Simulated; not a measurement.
Reactions of BFH6OSi2 (`FBO[SiH2][SiH3]`).

Calculated with an electronic-structure code (gas phase, PBE0-D4/def2-TZVP geometries, no zero-point term in ΔE). CCSD(T)/CBS adds triple-zeta CCSD(T) − MP2 to the extrapolated MP2 energy (def2 sets, frozen cores). This one scheme is used for every species. Functionals use def2-TZVPP. For As outer-core shells are correlated without core-valence functions, which leaves a few kJ/mol of doubt a bond. Scalar relativity is left out up to krypton. Each species was taken in one conformer, which may not be the lowest.

| reaction | CCSD(T)/CBS(def2) (eV) |
| --- | --- |
| `FBO[SiH2][SiH3]` + `C=CCCO` → `OCCBF` + `C=CO[SiH2][SiH3]` | ? |
| `FBO[SiH2][SiH3]` → `FBO[SiH3]` + `[SiH2]` | ? |
| `FBO[SiH2][SiH3]` + arsine → `FB[AsH2]` + `O[SiH2][SiH3]` | ? |
| `FBO[SiH2][SiH3]` + H₂ → `FBO[SiH3]` + SiH₄ | -0.24 |
| `FBO[SiH2][SiH3]` + `[OH][AlH2]` → `[AlH2][O][SiH3]` + `FBO[SiH3]` | -1.15 |
| `FBO[SiH2][SiH3]` + H₂O → `O[SiH2]OBF` + SiH₄ | -1.15 |
| `FBO[SiH2][SiH3]` + H–F → `F[SiH2][SiH3]` + `OBF` | -0.39 |
| `FBO[SiH2][SiH3]` + `OCF` → `O[SiH2][SiH3]` + `FBOCF` | 0.16 |
| `FBO[SiH2][SiH3]` + `BOCO` → `BOCO[SiH3]` + `FBO[SiH3]` | -0.89 |
| `FBO[SiH2][SiH3]` + CH₄ → `CBO[SiH2][SiH3]` + H–F | 1.59 |

(1) Fill in the missing values. (Best estimate.)

Largest T1 diagnostic: 0.014, for `[SiH2]`.

## Answers

(1) The program gave: `FBO[SiH2][SiH3]` + `C=CCCO` → `OCCBF` + `C=CO[SiH2][SiH3]`: +1.87 eV; `FBO[SiH2][SiH3]` → `FBO[SiH3]` + `[SiH2]`: +2.41 eV; `FBO[SiH2][SiH3]` + arsine → `FB[AsH2]` + `O[SiH2][SiH3]`: +1.47 eV.

Wall times of runs on species here (2 to 14 atoms): PBE0-D4/def2-TZVPP single point (24 runs), 0.05 to 5.5 s each; PBE0-D4/def2-TZVP vibrational analysis (21 runs), 0.15 s to 4.1 min each. They ran on 2 to 4 threads of various AMD EPYC, Arm Neoverse and Intel Xeon processors (where recorded). Some hosts were shared, and the program was a development build.
